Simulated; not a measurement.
Born–Oppenheimer molecular dynamics of ClF3H2Hf (7 atoms, charge 0, multiplicity 1). It starts at the highest image of a converged band. Of that band: A vibrational analysis at the climbing image gives one clearly imaginary mode, 71i cm⁻¹, and a faint second one (30i cm⁻¹) that may be numerical noise or a soft torsion: probably a first-order saddle point.

Level of theory: RKS BLYP-D4/def2-SVP.

| Item | Value |
| --- | --- |
| ensemble | NVE (velocity Verlet) |
| time step | 0.5 fs |
| steps asked | 200 |
| starting velocities drawn for | 300 K |
| seed | 10886 |

Frames 1 fs apart, positions in Å, forces in eV/Å.

Velocities at 5.0 fs (Å/ps):

```
Hf 0.97 0.43 0.58
Cl -1.09 -0.81 -3.21
F 1.05 -2.62 -2.30
F -4.78 1.06 -1.44
F -2.73 -2.24 3.17
H -1.22 25.77 17.75
H -9.72 -1.58 3.63
```

```xyz
7
Properties=species:S:1:pos:R:3:forces:R:3 time_fs=5.0 energy_less_start_eV=0.041 T=238
Hf 0.080 0.269 -1.111 -0.81 -0.91 -0.03
Cl 2.037 -0.077 0.146 0.23 -0.01 0.16
F -0.053 -1.085 -2.493 0.06 0.40 0.38
F -1.513 0.169 -0.007 0.47 0.03 -0.28
F 0.113 1.980 -1.930 0.05 0.49 -0.23
H 0.008 -0.552 2.848 -0.98 -0.09 -0.27
H -0.763 -0.608 2.639 0.98 0.09 0.26
7
Properties=species:S:1:pos:R:3:forces:R:3 time_fs=6.0 energy_less_start_eV=0.054 T=218
Hf 0.081 0.270 -1.110 -0.95 -1.06 -0.05
Cl 2.036 -0.078 0.143 0.28 -0.02 0.19
F -0.052 -1.087 -2.495 0.07 0.47 0.45
F -1.517 0.170 -0.009 0.54 0.03 -0.31
F 0.110 1.978 -1.927 0.06 0.58 -0.28
H 0.002 -0.526 2.865 -1.07 -0.13 -0.31
H -0.767 -0.609 2.644 1.07 0.13 0.30
7
Properties=species:S:1:pos:R:3:forces:R:3 time_fs=7.0 energy_less_start_eV=0.048 T=226
Hf 0.082 0.270 -1.110 -1.07 -1.20 -0.07
Cl 2.035 -0.079 0.140 0.32 -0.02 0.22
F -0.051 -1.090 -2.497 0.07 0.53 0.51
F -1.522 0.171 -0.010 0.61 0.03 -0.34
F 0.108 1.976 -1.924 0.07 0.66 -0.31
H -0.014 -0.502 2.878 -0.66 -0.11 -0.20
H -0.762 -0.609 2.651 0.67 0.12 0.19
7
Properties=species:S:1:pos:R:3:forces:R:3 time_fs=8.0 energy_less_start_eV=0.049 T=224
Hf 0.083 0.270 -1.109 -1.19 -1.32 -0.09
Cl 2.034 -0.080 0.137 0.37 -0.03 0.26
F -0.050 -1.092 -2.499 0.08 0.58 0.56
F -1.526 0.172 -0.012 0.66 0.03 -0.37
F 0.105 1.975 -1.921 0.07 0.73 -0.35
H -0.036 -0.479 2.890 0.16 0.01 0.05
H -0.751 -0.608 2.661 -0.16 0.00 -0.06
7
Properties=species:S:1:pos:R:3:forces:R:3 time_fs=9.0 energy_less_start_eV=0.072 T=190
Hf 0.083 0.271 -1.109 -1.29 -1.42 -0.11
Cl 2.033 -0.081 0.134 0.41 -0.03 0.29
F -0.049 -1.093 -2.500 0.09 0.63 0.60
F -1.530 0.173 -0.014 0.71 0.03 -0.39
F 0.102 1.974 -1.919 0.08 0.78 -0.37
H -0.057 -0.456 2.902 0.97 0.19 0.32
H -0.741 -0.607 2.670 -0.97 -0.18 -0.34
7
Properties=species:S:1:pos:R:3:forces:R:3 time_fs=10.0 energy_less_start_eV=0.083 T=173
Hf 0.084 0.271 -1.108 -1.37 -1.49 -0.14
Cl 2.033 -0.081 0.131 0.45 -0.03 0.31
F -0.048 -1.095 -2.501 0.09 0.66 0.63
F -1.533 0.174 -0.017 0.75 0.03 -0.40
F 0.100 1.973 -1.916 0.09 0.83 -0.39
H -0.069 -0.431 2.917 1.07 0.26 0.38
H -0.740 -0.607 2.676 -1.07 -0.25 -0.39
7
Properties=species:S:1:pos:R:3:forces:R:3 time_fs=11.0 energy_less_start_eV=0.074 T=185
Hf 0.085 0.271 -1.108 -1.45 -1.54 -0.17
Cl 2.032 -0.082 0.128 0.49 -0.04 0.34
F -0.046 -1.096 -2.502 0.09 0.69 0.66
F -1.536 0.175 -0.019 0.77 0.02 -0.41
F 0.097 1.973 -1.914 0.09 0.86 -0.41
H -0.071 -0.404 2.936 0.39 0.09 0.14
H -0.749 -0.610 2.678 -0.38 -0.09 -0.15
7
Properties=species:S:1:pos:R:3:forces:R:3 time_fs=12.0 energy_less_start_eV=0.081 T=174
Hf 0.085 0.271 -1.107 -1.51 -1.56 -0.20
Cl 2.032 -0.083 0.125 0.52 -0.04 0.36
F -0.045 -1.096 -2.502 0.09 0.71 0.67
F -1.539 0.176 -0.021 0.79 0.02 -0.41
F 0.095 1.973 -1.912 0.10 0.87 -0.41
H -0.069 -0.376 2.956 -0.44 -0.18 -0.18
H -0.762 -0.614 2.679 0.45 0.19 0.17
7
Properties=species:S:1:pos:R:3:forces:R:3 time_fs=13.0 energy_less_start_eV=0.101 T=145
Hf 0.086 0.271 -1.107 -1.55 -1.56 -0.23
Cl 2.031 -0.084 0.122 0.55 -0.05 0.39
F -0.044 -1.097 -2.503 0.09 0.72 0.68
F -1.541 0.177 -0.024 0.80 0.01 -0.41
F 0.092 1.974 -1.910 0.10 0.87 -0.41
H -0.072 -0.350 2.974 -0.91 -0.37 -0.39
H -0.770 -0.615 2.681 0.91 0.38 0.38
7
Properties=species:S:1:pos:R:3:forces:R:3 time_fs=14.0 energy_less_start_eV=0.104 T=140
Hf 0.086 0.271 -1.106 -1.58 -1.53 -0.27
Cl 2.031 -0.085 0.120 0.58 -0.05 0.41
F -0.042 -1.097 -2.502 0.09 0.72 0.68
F -1.543 0.179 -0.028 0.80 0.01 -0.40
F 0.090 1.974 -1.909 0.11 0.85 -0.41
H -0.083 -0.327 2.989 -0.92 -0.41 -0.41
H -0.770 -0.614 2.687 0.92 0.42 0.40
7
Properties=species:S:1:pos:R:3:forces:R:3 time_fs=15.0 energy_less_start_eV=0.089 T=163
Hf 0.086 0.270 -1.105 -1.60 -1.48 -0.31
Cl 2.031 -0.086 0.117 0.61 -0.06 0.43
F -0.041 -1.096 -2.502 0.09 0.71 0.67
F -1.544 0.180 -0.031 0.79 0.00 -0.38
F 0.087 1.976 -1.907 0.11 0.82 -0.39
H -0.102 -0.308 2.999 -0.48 -0.25 -0.23
H -0.761 -0.608 2.697 0.48 0.26 0.22
7
Properties=species:S:1:pos:R:3:forces:R:3 time_fs=16.0 energy_less_start_eV=0.084 T=170
Hf 0.087 0.270 -1.105 -1.60 -1.40 -0.35
Cl 2.032 -0.087 0.115 0.63 -0.06 0.45
F -0.039 -1.096 -2.501 0.09 0.69 0.65
F -1.545 0.181 -0.034 0.77 -0.01 -0.36
F 0.085 1.978 -1.906 0.11 0.77 -0.37
H -0.126 -0.291 3.008 0.29 0.11 0.13
H -0.748 -0.600 2.708 -0.29 -0.10 -0.14
```

Of the whole run (100 fs, mean temperature of the second half 146 K): The conserved energy stayed within 0.14 meV per atom of its start (net change 0.11 meV per atom), so the integration is sound. The temperature averaged 0.49 of the 300 K drawn at the start: a run that starts near a minimum puts about half its kinetic energy into the potential. A run of 0.1 ps of so small a system gives no equilibrium averages. The orbitals stay closed-shell, which can raise the energy where a bond breaks towards radicals; this wasn't checked here.

Time of the run: 6.3 min on 2 threads of Arm Neoverse V2 (shared host), peak memory 0.19 GiB.
